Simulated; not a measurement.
Reactions of C3H6SSi (`S[SiH2]C1=CC1`).

Gas-phase electronic energies from the program, PBE0-D4/def2-TZVP geometries. CCSD(T)/CBS adds triple-zeta CCSD(T) − MP2 to the extrapolated MP2 energy (def2 sets, frozen cores). This one scheme is used for every species, atoms too. DFT in def2-TZVPP. No spin–orbit coupling; open shells (•) take unrestricted orbitals. Spin–orbit coupling would lower the free atoms: a little for C, S, Si. Each species was taken in one conformer, which may not be the lowest.

```json
{"reaction": "`S[SiH2]C1=CC1` + silanol → `[SiH3]O[SiH2]S` + `C1=CC1`", "r2SCAN-D4 (eV)": "-0.89", "ωB97M-V (eV)": "-0.94", "B2PLYP (eV)": "-0.93", "CCSD(T)/CBS(def2) (eV)": "-0.92"}
{"reaction": "`S[SiH2]C1=CC1` → `C[SiH]1C=CS1`", "r2SCAN-D4 (eV)": "-1.74", "ωB97M-V (eV)": "-1.72", "B2PLYP (eV)": "-1.69", "CCSD(T)/CBS(def2) (eV)": "-1.73"}
{"reaction": "`S[SiH2]C1=CC1` → `CC#CS[SiH3]`", "r2SCAN-D4 (eV)": "-0.25", "ωB97M-V (eV)": "-0.23", "B2PLYP (eV)": "-0.39", "CCSD(T)/CBS(def2) (eV)": "-0.28"}
{"reaction": "`S[SiH2]C1=CC1` + H₂O → `OC1=CC1` + `[SiH3]S`", "r2SCAN-D4 (eV)": "0.87", "ωB97M-V (eV)": "0.91", "B2PLYP (eV)": "0.91", "CCSD(T)/CBS(def2) (eV)": "1.05"}
{"reaction": "`S[SiH2]C1=CC1` → 3 C• + 6 H• + S• + Si•", "r2SCAN-D4 (eV)": "42.78", "ωB97M-V (eV)": "42.76", "B2PLYP (eV)": "42.04", "CCSD(T)/CBS(def2) (eV)": "42.51"}
{"reaction": "`S[SiH2]C1=CC1` → `[SiH3]C1C=CS1`", "r2SCAN-D4 (eV)": "-0.08", "ωB97M-V (eV)": "-0.10", "B2PLYP (eV)": "-0.08", "CCSD(T)/CBS(def2) (eV)": "-0.14"}
{"reaction": "`S[SiH2]C1=CC1` + `O[SiH2][SiH3]` → `[SiH3][SiH2]O[SiH2]S` + `C1=CC1`", "r2SCAN-D4 (eV)": "-0.90", "ωB97M-V (eV)": "-0.95", "B2PLYP (eV)": "-0.92", "CCSD(T)/CBS(def2) (eV)": "-0.94"}
{"reaction": "`S[SiH2]C1=CC1` → `C1=CC1` + `[SiH]S`", "r2SCAN-D4 (eV)": "2.10", "ωB97M-V (eV)": "1.91", "B2PLYP (eV)": "1.90", "CCSD(T)/CBS(def2) (eV)": "1.99"}
{"reaction": "`S[SiH2]C1=CC1` + H₂ → `[SiH3]S` + `C1=CC1`", "r2SCAN-D4 (eV)": "0.16", "ωB97M-V (eV)": "0.09", "B2PLYP (eV)": "0.07", "CCSD(T)/CBS(def2) (eV)": "0.12"}
{"reaction": "`S[SiH2]C1=CC1` + H₂ → `[SiH3]C1=CC1` + H₂S", "r2SCAN-D4 (eV)": "0.46", "ωB97M-V (eV)": "0.40", "B2PLYP (eV)": "0.36", "CCSD(T)/CBS(def2) (eV)": "0.42"}
```

Largest T1 diagnostic: 0.016, for `[SiH]S`.

Wall-clock times of runs on species here (2 to 13 atoms): PBE0-D4/def2-TZVPP single point (16 runs), 0.05 to 6 s each; B97M-V/def2-TZVPP single point (13 runs), 0.15 to 11 s each; PBE0-D4/def2-TZVP relaxation (16 runs), 0.15 to 78 s each; PBE0-D4/def2-TZVP vibrational analysis (13 runs), 0.15 s to 3 min each. They ran on 2 to 4 threads of various AMD EPYC, Arm Neoverse and Intel Xeon processors (where recorded). Some hosts were shared, so the times are rough. The program was a development build.
